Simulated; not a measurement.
Dispersion coefficients C6 (hartree bohr^6) between ground-configuration atoms and ions, from the Casimir-Polder integral (3/pi) of alpha_A(iw) alpha_B(iw). Method: non-relativistic Kohn-Sham, PBE, spin-unpolarised, spherical densities, point nucleus; computed with a radial shooting solver on a logarithmic mesh with Libxc functionals. Response by self-consistent Sternheimer equations with the Hartree and adiabatic LDA kernel. For heavy and open-shell atoms this level of theory can miss by tens of per cent.

C6,Ho+,Ac+,Sn,Ge+,Al+,Er+
Ho+,739.1,,,,,
Ac+,1310,2326,,,,
Sn,724.3,1288,745.9,,,
Ge+,263.6,467.8,283.7,113.8,,
Al+,283.1,504.8,297.0,114.4,119.2,
Er+,721.5,1279,707.9,257.9,276.8,704.4

Static polarisabilities (bohr^3): Ho+ ([Xe] 4f11 6s1) 86.00, Ac+ ([Rn] 7s2) 148.7, Sn ([Kr] 4d10 5s2 5p2) 66.68, Ge+ ([Ar] 3d10 4s2 4p1) 19.54, Al+ ([Ne] 3s2) 23.74, Er+ ([Xe] 4f12 6s1) 83.36. The combination rule 2 Ca Cb / ((alpha_b/alpha_a) Ca + (alpha_a/alpha_b) Cb) gives 296.2 for Al+-Sn, against 297.0 from the integral.

Time and hardware: 6 timed runs behind this took 0.2 to 3.6 s of wall time each (median 0.81 s), on one thread (processor not recorded).
